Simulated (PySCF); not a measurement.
## Correlation energy of Th(78+) (thorium, charge +78)

Starting occupation: [Ne] 3s2. All numbers are calculated (PySCF 2.14, X2C-1e with screened-nucleus spin-orbit coupling, Gaussian nucleus, in an uncontracted even-tempered set (17 s from 11 bohr⁻², ratio 2.6; 14 p from 14 bohr⁻², ratio 2.6; 6 d from 15 bohr⁻², ratio 2.8; 4 f from 200 bohr⁻², ratio 2.8)). Frozen: 1s2; 10 electrons correlated; the 46 highest virtual spinors left out.

MP2 pair energies summed by pair of shells (mhartree):

```tsv
pair	energy	share (%)
3s1/2-3s1/2	-119.76	22.5
2p1/2-2p3/2	-109.83	20.6
2p3/2-2p3/2	-102.32	19.2
2p3/2-3s1/2	-53.54	10.1
2p3/2-2s1/2	-46.92	8.8
2p1/2-2s1/2	-27.33	5.1
2p1/2-2p1/2	-26.85	5.0
2p1/2-3s1/2	-21.37	4.0
2s1/2-2s1/2	-13.22	2.5
2s1/2-3s1/2	-10.82	2.0
```

Total MP2 correlation energy: -531.97 mhartree.

The virtual space was cut to 56 spinors, which keep -464.34 of the -531.97 mhartree of MP2 correlation.

```csv
level,correlation energy (mhartree)
CCSD,-500.13
(T),-0.53
CCSD(T),-500.66
```

Diagnostics: T1 = 5.9e-05, largest double amplitude 0.076.

Cost of the coupled-cluster step: about 30 core-seconds, for 10 occupied and 56 virtual spinors.

Iterations:

```
Init t2, MP2 energy = -0.464335340145104
CCSD nocc = 10, nmo = 66
Init t2, MP2 energy = -0.464335340145104
Init E_corr(GCCSD) = -0.464335340145104
cycle = 1  E_corr(GCCSD) = -0.48779967566996  dE = -0.0234643355  norm(t1,t2) = 0.0167832
cycle = 2  E_corr(GCCSD) = -0.495534391753954  dE = -0.00773471608  norm(t1,t2) = 0.0063068
cycle = 3  E_corr(GCCSD) = -0.500138044699782  dE = -0.00460365295  norm(t1,t2) = 0.00239341
cycle = 4  E_corr(GCCSD) = -0.500130303944005  dE = 7.74075578e-06  norm(t1,t2) = 6.0254e-06
cycle = 5  E_corr(GCCSD) = -0.500130652887832  dE = -3.48943827e-07  norm(t1,t2) = 1.69996e-07
cycle = 6  E_corr(GCCSD) = -0.500130634218599  dE = 1.86692326e-08  norm(t1,t2) = 1.64304e-08
cycle = 7  E_corr(GCCSD) = -0.500130628777391  dE = 5.44120826e-09  norm(t1,t2) = 7.40518e-09
GCCSD converged
E(GCCSD) = -18087.92473498172  E_corr = -0.5001306287773912
```

The coupled-cluster values are those of the cut space; adding the MP2 remainder, -67.63 mhartree, estimates the full space.

At this charge the one-electron X2C treatment keeps the bare 1/r₁₂, with no two-electron picture change or Breit term. The effect here is smaller than on the frozen 1s shell.
